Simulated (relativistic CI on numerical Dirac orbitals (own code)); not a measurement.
Calculated at this level of theory: Dirac-Coulomb-Breit CI, orbitals from a KLI potential per configuration, a model potential for QED, unscaled Slater integrals (own radial code, finite nucleus).

The strongest absorption lines from the ground level of an ion, among the configurations computed and to levels below about 692 eV (vacuum wavelength in nm, gf): 2.5806 (5.6), 2.6078 (3.1), 2.6369 (0.21), 2.6443 (0.1), 2.7841 (0.82), 3.0177 (0.3), 3.0243 (0.4), 3.0676 (0.37).

**Question.** Which ion is it?
A. Rf65+
B. Rf67+
C. Mt70+
D. Es60+

**Answer.** A. Rf65+ has 39 electrons and the ground level 4s2 4p6 4d3 2D_3/2; the strongest line goes to 4s2 4p6 4d2 4f 2F°_5/2. The pattern of lines fixes the number of electrons, and along that sequence the line energies rise steadily with the charge (about as its square where n changes within one kind of shell, about linearly where n is kept but much faster in heavy ions where fine structure, which grows about as Z⁴, sets the gap, and irregularly where shells cross), which fixes Z. Configurations outside the model, such as inner-shell arrays, can give stronger lines. At this charge energies of transitions that change n are usually good to better than 1 %, and those within a shell (Δn = 0) to a few per cent.

LS names give the leading component of a level, which can be under half, so a name can repeat, a term be missing and a line seem to break the LS rules.

Timing: the run behind this took 2.5 s of wall time on one thread of AMD EPYC 7R43 (Zen 3). The host was shared, so the time is rough.
